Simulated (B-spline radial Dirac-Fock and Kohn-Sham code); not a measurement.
## What relativity does to the binding energies of Lr⁷⁺

System: Lr⁷⁺ in the configuration [Rn] 5f10.

Both columns are ΔSCF binding energies of the configuration average from a radial atomic solver: non-relativistic Hartree-Fock with a point nucleus, and Dirac-Fock with a finite nucleus and the Coulomb interaction alone, averaged over the two j levels with weights 2j+1.

| shell | Hartree-Fock (eV) | Dirac-Fock (eV) | shift (eV) | shift (%) |
| --- | --- | --- | --- | --- |
| 1s | 127804.6 | 154181.8 | +26377.15 | +20.64 |
| 2s | 22927.1 | 30378.3 | +7451.19 | +32.50 |
| 2p | 22241.6 | 24841.2 | +2599.57 | +11.69 |
| 3s | 6141.6 | 8094.3 | +1952.72 | +31.79 |
| 3p | 5799.0 | 6554.8 | +755.78 | +13.03 |
| 3d | 5165.4 | 5133.2 | -32.27 | -0.62 |
| 4s | 1760.0 | 2317.5 | +557.53 | +31.68 |
| 4p | 1594.2 | 1803.4 | +209.12 | +13.12 |
| 4d | 1285.6 | 1272.7 | -12.93 | -1.01 |
| 4f | 852.7 | 790.1 | -62.64 | -7.35 |
| 5s | 493.5 | 642.9 | +149.45 | +30.28 |
| 5p | 422.2 | 472.0 | +49.76 | +11.79 |
| 5d | 293.6 | 285.1 | -8.57 | -2.92 |
| 5f | 137.8 | 122.7 | -15.04 | -10.92 |
| 6s | 147.8 | 181.2 | +33.42 | +22.60 |
| 6p | 121.5 | 130.6 | +9.08 | +7.47 |

Relativity binds 1s, 2s, 2p, 3s, 3p, 4s, 4p, 5s, 5p, 6s, 6p more strongly, among those listed most of all 2s in relative terms, and 3d, 4d, 4f, 5d, 5f more weakly, because the contracted s and p shells screen the nucleus better.

Values without a named source are computed, but for edge energies of neutral atoms, which are taken from tables.
